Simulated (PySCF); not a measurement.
Geometries of 3 isomers of C7H6O3, from PySCF, PBE0-D3(BJ)/def2-SVP geometry optimisation, gas phase. One conformer each, no zero-point energy, no frequencies.

Question: Which is lowest in electronic energy at this level?
A.
```xyz
16
angstrom
O      2.459   -1.598   -0.538
C      2.065   -0.460   -0.585
O      2.842    0.551   -0.994
C      0.695   -0.028   -0.204
C      0.279    1.302   -0.300
C     -1.024    1.630    0.073
C     -1.900    0.655    0.536
C     -1.479   -0.678    0.632
O     -2.366   -1.586    1.086
C     -0.179   -1.015    0.260
H      3.699    0.158   -1.218
H      0.970    2.062   -0.664
H     -1.365    2.666    0.001
H     -2.922    0.901    0.830
H     -1.950   -2.455    1.106
H      0.185   -2.045    0.320
```
B.
```xyz
16
angstrom
C      2.476    0.401   -0.044
O      1.573   -0.661   -0.294
C      0.267   -0.527   -0.491
C     -0.466   -1.642   -0.739
C     -1.911   -1.607   -0.953
O     -2.567   -2.610   -1.165
C     -2.575   -0.275   -0.902
C     -1.873    0.840   -0.665
C     -0.411    0.816   -0.443
O      0.200    1.844   -0.232
H      3.459   -0.081    0.043
H      2.238    0.929    0.890
H      2.491    1.130   -0.865
H      0.021   -2.617   -0.777
H     -3.655   -0.273   -1.069
H     -2.327    1.834   -0.619
```
C.
```xyz
16
angstrom
O      3.048   -0.909   -1.203
C      3.135   -0.489   -0.087
O      2.152   -0.037    0.696
C      0.813    0.023    0.351
C      0.273   -0.340   -0.882
C     -1.102   -0.220   -1.081
C     -1.940    0.255   -0.070
O     -3.274    0.383   -0.220
C     -1.383    0.618    1.162
C     -0.017    0.501    1.368
H      4.083   -0.411    0.484
H      0.915   -0.713   -1.676
H     -1.527   -0.506   -2.048
H     -3.526    0.089   -1.102
H     -2.041    0.988    1.950
H      0.433    0.778    2.323
```

Answer: A. That is `O=C(O)c1cccc(O)c1` (3-hydroxybenzoic acid), 19.3 kcal/mol below the next.

```csv
SMILES,atoms numbered as above,E (Eh),relative (kcal/mol),relative (kJ/mol),dipole (D)
O=C(O)c1cccc(O)c1,[O:1]=[C:2]([OH:3])[c:4]1[cH:5][cH:6][cH:7][c:8]([OH:9])[cH:10]1,-495.15522,0.0,0.0,0.56
O=COc1ccc(O)cc1,[O:1]=[CH:2][O:3][c:4]1[cH:5][cH:6][c:7]([OH:8])[cH:9][cH:10]1,-495.12444,19.3,80.8,1.03
COC1=CC(=O)C=CC1=O,[CH3:1][O:2][C:3]1=[CH:4][C:5](=[O:6])[CH:7]=[CH:8][C:9]1=[O:10],-495.07002,53.5,223.7,2.47
```

As drawn, the lowest has an aromatic ring, an O–H bond and a C(=O)–O unit, which the highest lacks; the highest has a C=C bond outside aromatic rings, which the lowest lacks.

Cost: 3 timed runs behind this (PBE0-D3(BJ)/def2-SVP geometry optimisation; inputs of 16 atoms) took 2.5 to 3.4 min of wall time each, on one thread of Arm Neoverse V1 (where recorded). Some hosts were shared with other jobs, which can slow a run.
